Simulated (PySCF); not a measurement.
Problem. Give a PBE0-D3(BJ)/def2-SVP geometry of InChI=1S/CH6BBrClP/c3-2(5)1-4/h2H,1H2,5H3/t2-/m0/s1.

Solution. 
```
atom  x, y, z in Å
P1     1.3999    0.1412    0.3391
B2    -0.2892    0.4482   -0.6312
Br3   -0.6831    2.3882   -0.2142
C4    -1.4087   -0.5286   -0.0309
Cl5   -0.7822   -2.2264    0.0284
H6     2.3853    1.1114    0.0527
H7     2.1092   -1.0674    0.1490
H8     1.3237    0.2210    1.7492
H9     0.0045    0.2835   -1.7983
H10   -2.3092   -0.5408   -0.6607
H11   -1.7138   -0.2745    0.9942
```

Any rigid rotation of these coordinates is as good. Atoms count from 1 in this order. B2 (four-coordinate boron) is distorted tetrahedral (angles from 102.4° to 116.5°). P1 (phosphorus bonded to B and 3 H) is distorted tetrahedral (angles from 101.6° to 119.8°).

Bonds between heavy atoms (Å): P1–B2 1.972, B2–Br3 2.023, B2–C4 1.602, C4–Cl5 1.811.

Computed with PySCF 2.14.0, PBE0-D3(BJ)/def2-SVP geometry optimisation, gas phase.

Point group: C1 (no symmetry element, even within 0.4 Å). No frequency check. The numbers are those of one conformer (P1–B2–C4–Cl5 -50°).

Run time: the PBE0-D3(BJ)/def2-SVP geometry optimisation behind this (11 atoms in its input) took 85 s of wall time on one thread of Arm Neoverse V2, with a peak memory of 0.54 GiB. The host was shared, so the time is rough.
